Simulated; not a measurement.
Calculation: the program with B3LYP-D3(BJ)/def2-SVP. Gas-phase values, no solvent. B3LYP has the VWN-RPA correlation part, as in Gaussian.  In the def2 sets, heavy atoms carry core potentials.

Reference species: adamantane-like cage (HSn)3(2,2,2-trifluoroethylSn)O6 (neutral, multiplicity 1).

```
Property          Value
-------------  --------
HOMO           -7.93 eV
HOMO–LUMO gap   5.70 eV
dipole moment    1.72 D
```

Changed species: adamantane-like cage (HSn)3(vinylSn)O6 (Y = vinyl; the reference has Y = 2,2,2-trifluoroethyl).

Problem. What does the change do to the HOMO, HOMO–LUMO gap and dipole moment?

Solution. the HOMO rises by 0.20 eV, to -7.73 eV; the HOMO–LUMO gap is nearly the same; the dipole moment drops by 0.27 D, to 1.45 D.
